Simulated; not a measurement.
Question: Isoelectronic series with 8 electrons, all held in the configuration [He] 2s2 2p4, which need not be the ground one along the series. All-electron calculation, scalar-relativistic Kohn-Sham, BLYP, spin-polarised, spherical densities, finite nucleus; open shells are filled with parallel spins first (spin-orbit coupling, left out, can overturn this in heavy ions); Fermi nuclear charge, rms radius of each element as measured or else 0.836 A^(1/3) + 0.57 fm. Program: a radial shooting solver on a logarithmic mesh with Libxc functionals. Total energies (hartree) and orbital eigenvalues (hartree):

ion,E (hartree),2p down,2p up,2s down,2s up
F+,-99.19595,-0.95588,-1.09795,-1.65099,-1.79333
Cl9+,-419.01832,-15.74422,-16.14896,-17.76185,-18.11493
Mn17+,-967.40068,-46.72741,-47.38998,-50.29956,-50.85955
As25+,-1749.77200,-94.03625,-94.95693,-99.69214,-100.4607
Nb33+,-2774.22527,-157.9513,-159.1320,-166.6829,-167.6648
In41+,-4051.86765,-238.8577,-240.3015,-252.3283,-253.5303
Tb57+,-7430.3630,-453.7059,-455.6887,-485.8330,-487.5058
Ta65+,-9575.8861,-588.9542,-591.2151,-638.2185,-640.1472
Tl73+,-12067.7349,-743.8227,-746.3687,-818.7580,-820.9608
Ac81+,-14950.8044,-919.2811,-922.1209,-1032.311,-1034.810
Bk89+,-18287.3084,-1116.449,-1119.593,-1285.797,-1288.619
Db97+,-22164.8721,-1336.613,-1340.074,-1589.295,-1592.472

Estimate the row of La49+.

Answer: E (hartree) -5597.4601; 2p down -337.2439; 2p up -338.9547; 2s down -358.0672; 2s up -359.4987.

Run times: 13 timed runs behind this needed 0.08 to 0.13 s of wall time each (median 0.08 s), on one thread (processor not recorded).
